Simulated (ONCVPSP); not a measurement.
# gallium (Ga): what ONCVPSP 4.0.1 does with a changed input

Command:

```bash
oncvpspnr.x < Ga.dat > Ga.out
```

Input:

```
# ATOM AND REFERENCE CONFIGURATION
# atsym  z   nc   nv     iexc    psfile
  Ga 31.00    6    2  -116133      upf
#
#   n    l    f
    1    0    2.00
    2    0    2.00
    2    1    6.00
    3    0    2.00
    3    1    6.00
    3    2   10.00
    4    0    2.00
    4    1    1.00
#
# PSEUDOPOTENTIAL AND OPTIMIZATION
# lmax
    2
#
#   l,   rc,      ep,       ncon, nbas, qcut
    0    1.70    0.00    4    8    3.10
    1    1.80    0.00    5    9    4.00
    2    1.95    0.08    3    7    4.30
#
# LOCAL POTENTIAL
# lloc, lpopt,  rc(5),   dvloc0
    4    5    1.05    6.00
#
# VANDERBILT-KLEINMAN-BYLANDER PROJECTORs
# l, nproj, debl
    0    2    2.70
    1    2    2.90
    2    1    2.10
#
# MODEL CORE CHARGE
# icmod, fcfact, rcfact
    4    0.30    0.00
#
# LOG DERIVATIVE ANALYSIS
# epsh1, epsh2, depsh
   -2.00    5.00    0.02
#
# OUTPUT GRID
# rlmax, drl
    1.00    0.01
#
# TEST CONFIGURATIONS
# ncnf
    4
# nvcnf
#   n    l    f
    2
    4    0    2.00
    4    1    0.00
#
    2
    4    0    1.00
    4    1    0.00
#
    2
    4    0    2.00
    4    1    0.50
#
    2
    4    0    0.00
    4    1    3.00
#
```

This is an input that runs to its end, with one change: rlmax set to 1 bohr. The unchanged file is no sound one. Note: no bound ghost flagged; GHOST(+) flagged for s at 102.4 eV.

Task: How does the run end?

Result: The program refuses the input: "test_data: must have rlmax>rcmax". (oncvpspnr.x prints a scalar-relativistic banner.)

```
ONCVPSP  (Optimized Norm-Conservinng Vanderbilt PSeudopotential)
scalar-relativistic version 4.0.1

test_data: must have rlmax>rcmax
ERROR: test_data found   1 ERROR; stopping
```
